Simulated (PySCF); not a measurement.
In(Cl)2(Me)(NH3) (CH₆Cl₂InN), SMILES N.[Cl][In]([CH3])[Cl] (of its parts, which are bonded in the computed structure), neutral, multiplicity 1.

Geometry optimised at PBE-D3(BJ)/def2-SVP. The structure was generated by enumeration; whether it is a known compound was not checked. The def2 effective core potentials stand for the cores of In; spin–orbit coupling is left out.

These are PBE-D3(BJ)/def2-SVP (PySCF) values and carry that method's errors.

Frequencies are harmonic and unscaled.

Computed vibrational spectrum:
| mode | ν (cm⁻¹) | IR (km/mol) | moving atoms (share of kinetic energy) |
|---|---|---|---|
| 1 | 40 | 0.1 | H 99 % |
| 2 | 77 | 2.1 | N 44 %, H 25 %, Cl 23 %, In 8 % |
| 3 | 84 | 4.9 | N 33 %, C 24 %, H 24 %, Cl 19 % |
| 4 | 97 | 3.7 | Cl 65 %, In 23 % |
| 5 | 97 | 3.2 | C 48 %, H 23 %, Cl 19 %, In 9 % |
| 6 | 113 | 19.2 | Cl 37 %, In 29 %, C 13 %, H 12 %, N 9 % |
| 7 | 168 | 0.0 | H 98 % |
| 8 | 300 | 15.3 | N 48 %, Cl 27 %, In 13 %, H 12 % |
| 9 | 329 | 12.6 | Cl 58 %, N 23 %, In 10 % |
| 10 | 336 | 50.3 | Cl 74 %, In 25 % |
| 11 | 492 | 10.6 | C 66 %, H 22 %, In 11 % |
| 12 | 533 | 49.9 | H 80 %, N 12 % |
| 13 | 552 | 35.9 | H 83 %, N 15 % |
| 14 | 704 | 44.1 | H 84 %, C 15 % |
| 15 | 713 | 55.9 | H 84 %, C 15 % |
| 16 | 1087 | 174.6 | H 83 %, N 17 % |
| 17 | 1131 | 1.0 | H 83 %, C 17 % |
| 18 | 1379 | 1.8 | H 95 % |
| 19 | 1385 | 1.6 | H 95 % |
| 20 | 1551 | 19.7 | H 95 % |
| 21 | 1581 | 13.9 | H 95 % |
| 22 | 2996 | 3.8 | H 98 % |
| 23 | 3116 | 0.6 | H 90 %, C 10 % |
| 24 | 3117 | 1.5 | H 90 %, C 10 % |
| 25 | 3363 | 9.3 | H 98 % |
| 26 | 3490 | 49.2 | H 92 %, N 8 % |
| 27 | 3521 | 36.0 | H 92 %, N 8 % |
